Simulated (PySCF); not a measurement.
**Spinor energies of Fm⁸¹⁺ (fermium, charge +81)**

Start: [Ar] 3d1; 3d3/2 filled at m_j = +3/2. Calculated with PySCF 2.14 in an even-tempered Gaussian basis (14 s from 34 bohr⁻², ratio 2.8; 13 p from 44 bohr⁻², ratio 2.8; 8 d from 44 bohr⁻², ratio 2.8; 3 f from 130 bohr⁻², ratio 3): generalised Hartree-Fock with the X2C-1e Hamiltonian and a Gaussian nucleus; one run each with spin-orbit coupling (SO) switched off, then screened by Boettger's factors.

| spinor shell | electrons | ε, spin-free (eV) | ε, screened SO (eV) | weight of nominal j (screened SO) | rms radius, screened SO (bohr) |
| --- | --- | --- | --- | --- | --- |
| 1s1/2 | 2 | -150271.2 | -150137.7 | 1.000 | 0.0134 |
| 2s1/2 | 2 | -34955.6 | -34912.6 | 1.000 | 0.0539 |
| 2p1/2 | 2 | -29594.7 | -34045.1 | 1.000 | 0.0447 |
| 2p3/2 | 4 | -29594.7 | -28117.6 | 1.000 | 0.0550 |
| 3s1/2 | 2 | -13605.3 | -13592.1 | 1.000 | 0.134 |
| 3p1/2 | 2 | -12065.8 | -13249.6 | 1.000 | 0.125 |
| 3d3/2 | 1 | -11105.6 | -11293.4 | 1.000 | 0.121 |

Task: Where does 3p3/2 lie, and what is the 3p spin-orbit splitting (screened SO)?

Result: At -11657.6 eV, 1591.9 eV above 3p1/2.

```json
{"quantity": "E (hartree)", "spin-free": "-26334.85446", "screened SO": "-26488.69025"}
{"quantity": "M_J", "spin-free": "3/2", "screened SO": "3/2"}
{"quantity": "⟨J²⟩", "spin-free": "4.020", "screened SO": "3.750"}
{"quantity": "⟨L²⟩", "spin-free": "6.000", "screened SO": "6.241"}
{"quantity": "⟨S²⟩", "spin-free": "0.750", "screened SO": "0.990"}
```

Each row is a mean over spinors that exchange with the open shell spreads, by up to 39.843 eV (3p1/2).

Breit and QED terms are absent; they matter most for the inner s and p1/2 levels.

Densities and radii are taken from the X2C orbitals without a picture-change correction, which distorts them close to the nucleus.

Without spin-orbit coupling the j labels of p, d and f shells carry no meaning; the spin-free column gives the mean over the occupied spinors of each nl shell, and its ⟨J²⟩ belongs to a mixture of degenerate components.
